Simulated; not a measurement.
Species: Zn XV. Configuration: [Ne] 3s2 3p3 4s1 (not the ground configuration).

Calculated with a radial shooting solver on a logarithmic mesh with Libxc functionals: Dirac Kohn-Sham, revPBE, spin-unpolarised, spherical densities, point nucleus; open shells are shared between the two j in proportion to 2j + 1.

Energy parts (hartree):
total: -1694.60388
kinetic: 1728.84629
electron-nucleus: -3786.73813
Hartree: 419.22667
exchange-correlation: -55.93872

Orbitals (lengths in bohr, moments of r in powers of bohr; r(90%) holds 90 % of the orbital's charge):
orbital  occ.  eigenvalue (hartree)      <r>       <r^4>  r(90%)  <1/r>  small-component weight
1s1/2       2             -368.4012  0.05030  0.00002982  0.0899  30.23                1.17e-02
2s1/2       2             -60.68071   0.2241    0.006025   0.346  6.673                2.27e-03
2p1/2       2             -55.69445   0.1942    0.004261   0.317  6.619                2.25e-03
2p3/2       4             -54.80568   0.1974    0.004502   0.322  6.463                2.21e-03
3s1/2       2             -19.75106   0.5858      0.2256   0.853  2.478                7.08e-04
3p1/2       1             -18.12354   0.5760      0.2251   0.856  2.408                6.78e-04
3p3/2       2             -17.94703   0.5816      0.2333   0.863  2.373                6.70e-04
4s1/2       1              -9.34855    1.175       3.309    1.66  1.220                3.05e-04

The highest occupied level is 4s1/2 at -254.39 eV. The density falls to 0.001 e/bohr^3 at r = 2.12 bohr.

The calculation behind this took 0.06 s of wall time on one thread (processor not recorded).
